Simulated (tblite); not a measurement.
CH₁₃NSi₄.
Bonds: N1–Si2, Si2–Si3, Si2–Si4, Si2–C5, C5–Si6. Hydrogens: H7, H8 on N1; H9, H10, H11 on Si3; H12, H13, H14 on Si4; H15, H16 on C5; H17, H18, H19 on Si6.

The geometry is computed with GFN2-xTB (gas phase).

Task: List the bond lengths, angles and torsions at this level.

Result: 
| bond | length (Å) |
| --- | --- |
| N1–Si2 | 1.744 |
| Si2–Si3 | 2.323 |
| Si2–Si4 | 2.337 |
| Si2–C5 | 1.920 |
| C5–Si6 | 1.893 |
| N1–H7, N1–H8 | 1.008 |
| Si3–H9 and 5 like bonds | 1.468 |
| C5–H15, C5–H16 | 1.092 |
| Si6–H17, Si6–H18, Si6–H19 | 1.466 |

Bonds in one row agree within 0.01 Å and their mean is given. A selection of angles:
| angle | degrees |
| --- | --- |
| Si2–N1–H7 | 119.3 |
| H7–N1–H8 | 109.2 |
| N1–Si2–Si3 | 104.0 |
| N1–Si2–Si4 | 113.6 |
| N1–Si2–C5 | 101.6 |
| Si3–Si2–Si4 | 116.1 |
| Si3–Si2–C5 | 111.8 |
| Si4–Si2–C5 | 108.7 |
| Si2–Si3–H9 | 111.4 |
| Si2–Si3–H11 | 116.8 |
| H9–Si3–H10 | 105.6 |
| Si2–Si4–H12 | 115.3 |
| Si2–Si4–H14 | 112.8 |
| Si2–C5–Si6 | 116.1 |
| Si2–C5–H15 | 108.7 |
| Si2–C5–H16 | 108.4 |
| Si6–C5–H15 | 108.4 |
| Si6–C5–H16 | 108.8 |
| H15–C5–H16 | 105.8 |
| C5–Si6–H17 | 109.8 |
| H17–Si6–H18 | 109.4 |

Dihedral angles: N1–Si2–C5–Si6 174° (antiperiplanar). The mirror-image conformer, all signs reversed, is as good.

Si6 (SiH3 silicon) is tetrahedral (angles from 108.6° to 110.1°). Si3 (SiH3 silicon) is distorted tetrahedral (angles from 105.3° to 116.8°). Si2 (four-coordinate silicon) is distorted tetrahedral (angles from 101.6° to 116.1°). The 2 C–Si bonds span 1.893 Å (C5–Si6, drawn single) to 1.920 Å (Si2–C5, drawn single), a spread of 0.027 Å. N1 (silicon-bound nitrogen) is pyramidal (angles 119.3°, 119.3° and 109.2°, sum 347.9°, 0.24 Å off the plane of its three neighbours).

Point group: C1 (no symmetry element, even within 0.4 Å). Its GFN2-xTB frequencies are all real (lowest 24 cm⁻¹). One conformer, not necessarily the lowest (H–N1–Si2–Si3 -60° and 162°, N1–Si2–C5–Si6 174°). 2 starts were optimised and ended at 0.00 and 0.87 kcal/mol (GFN2-xTB); the lowest of these is shown.

Hardware: one thread, Arm Neoverse V1 (aarch64), no GPU, shared host with 32 logical CPUs at a one-minute load of 23. Cost: 0.64 s. These figures are those of the optimisation.
